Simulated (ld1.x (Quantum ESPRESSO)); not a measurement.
# PBE RRKJ dataset for Hg, scalar-relativistic all-electron reference.

```
Element                 : Hg
Generator               : ld1.x (Quantum ESPRESSO) 7.5
Type                    : norm-conserving RRKJ (Kleinman–Bylander form)
Functional              : PBE
Relativity              : scalar-relativistic
Frozen core             : [Xe] 4f14 5d10
Valence charge          : 2
Reference configuration : 6s1 6p0 (charge +1)
Partial waves           : 6s (bound): rc 1.70 bohr; 6p (bound, empty): rc 2.60 bohr; 6d channel at -0.1 Ry: rc 2.60 bohr
Local potential         : all-electron potential smoothed inside 2.25 bohr (lloc = -2)
Core correction         : none
rho0                    : 0.001
```

All-electron outer shells of the reference configuration (PBE, scalar-relativistic, ld1.x):

| shell | level (eV) | outermost node (bohr) | outermost maximum (bohr) |
| --- | --- | --- | --- |
| 5d | -18.84 | 0.55 | 1.17 |
| 6s | -14.71 | 1.08 | 2.13 |
| 6p | -7.45 | 1.27 | 2.87 |

Question: Is a potential produced?

Answer: No. ld1.x (Quantum ESPRESSO) 7.5 stopped with "compute_chi: n is too large": the Bessel-function wave could not be built (negative determinant in compute_phi), and the routine for χ then failed on it.

Run time: the calculation behind this lasted 0.69 s of wall time on one thread (processor not recorded).
